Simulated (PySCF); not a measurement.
# Radial density of Ra (radium, neutral)

MN15, [Rn] 6d2, high-spin 3F determinant (an excited configuration). Computed with PySCF 2.14 in ANO-RCC-VTZP (9s8p5d3f2g, 97 functions), with the spin-free X2C one-electron Hamiltonian (Gaussian nucleus).

| r (bohr) | 4πr²ρ (e/bohr) | 4πr²(ρα − ρβ) |
| --- | --- | --- |
| 0.0187 | 109.5 | -0.0007 |
| 0.0314 | 146.6 | -0.0006 |
| 0.0529 | 163.4 | 0.0056 |
| 0.0889 | 136.9 | 0.0121 |
| 0.150 | 148.8 | 0.0000 |
| 0.252 | 100.5 | 0.0174 |
| 0.423 | 80.67 | 0.0015 |
| 0.712 | 33.75 | 0.0591 |
| 1.20 | 13.68 | -0.0172 |
| 2.01 | 5.595 | 0.2756 |
| 3.39 | 1.111 | 0.4884 |
| 5.70 | 0.2572 | 0.2498 |
| 9.58 | 0.02048 | 0.0204 |
| 16.1 | 1.648e-05 | 0.0000 |

Densities and radii are taken from the X2C orbitals without a picture-change correction, which distorts them close to the nucleus.

Spin-orbit coupling, absent here, splits the open shell strongly.

**Question.** Where is the radial spin density 4πr²(ρα − ρβ) most negative, and why is it negative at all?

**Answer.** Around r = 1.20 bohr, down to -0.0172 e/bohr: exchange with the open shell polarises the paired shells in an unrestricted calculation.
